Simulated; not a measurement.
Harmonic frequencies (cm⁻¹) at PBE0-D4/def2-TZVP from the program: 62, 118, 153, 180, 285, 309, 437, 526, 580, 782, 830, 852, 1105, 1143, 1151, 1406, 1462, 1485, 1516, 2276, 3025, 3090, 3115, 3627.

Each molecule was computed in one conformer, which needn't be the lowest.

Problem. Which molecule is it?
A. `N[SiH](Cl)CCl`
B. `C[Si](N)(Cl)Cl`
C. `CN[SiH](Cl)Cl`
D. `C[SiH2][GeH3]`

Solution. C.

Wall times of runs on species here: PBE0-D4/def2-TZVP vibrational analysis (4 runs), 82 s to 2.9 min each. They ran on 4 threads of various Arm Neoverse and Intel Xeon processors. Shared hosts; development build.
